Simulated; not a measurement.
Isoelectronic series with 19 electrons, all held in the configuration [Ar] 3d1, which need not be the ground one along the series. All-electron calculation, scalar-relativistic Kohn-Sham, r2SCAN, spin-polarised, spherical densities, finite nucleus; open shells are filled with parallel spins first (spin-orbit coupling, left out, can overturn this in heavy ions); meta-GGA in the generalised Kohn-Sham scheme; Fermi nuclear charge, rms radius of each element as measured or else 0.836 A^(1/3) + 0.57 fm. Program: a radial shooting solver on a logarithmic mesh with Libxc functionals. Total energies (hartree) and mean radii <r> (bohr) (* marks an orbital that is empty in some or all of the ions):

ion    E (hartree)  4s up*  3d down*   3d up  3p down   3p up  3s down
Np74+  -22171.0919  0.2623    0.1253  0.1252   0.1401  0.1400   0.1382
Pu75+  -22735.5060  0.2583    0.1237  0.1236   0.1382  0.1381   0.1361
Am76+  -23310.6730  0.2545    0.1222  0.1221   0.1364  0.1363   0.1340
Cm77+  -23896.7530  0.2507    0.1206  0.1205   0.1346  0.1345   0.1319
Bk78+  -24492.8274  0.2470    0.1191  0.1191   0.1328  0.1328   0.1299
Cf79+  -25099.4247  0.2433    0.1177  0.1176   0.1311  0.1310   0.1279
Es80+  -25717.1327  0.2398    0.1163  0.1162   0.1294  0.1294   0.1260
Fm81+  -26345.7945  0.2363    0.1149  0.1148   0.1278  0.1277   0.1241
Md82+  -26986.1562  0.2328    0.1135  0.1134   0.1262  0.1261   0.1222
No83+  -27638.2560  0.2295    0.1122  0.1121   0.1246  0.1245   0.1203
Lr84+  -28301.8755  0.2261    0.1109  0.1108   0.1231  0.1230   0.1185
Rf85+  -28978.2683  0.2229    0.1096  0.1095   0.1215  0.1215   0.1167
Db86+  -29667.2901  0.2197    0.1084  0.1083   0.1200  0.1200   0.1150
Sg87+  -30369.2703  0.2165    0.1071  0.1071   0.1186  0.1185   0.1132

Time and hardware: 14 timed runs behind this took 0.13 to 0.14 s of wall time each (median 0.13 s), on one thread (processor not recorded).
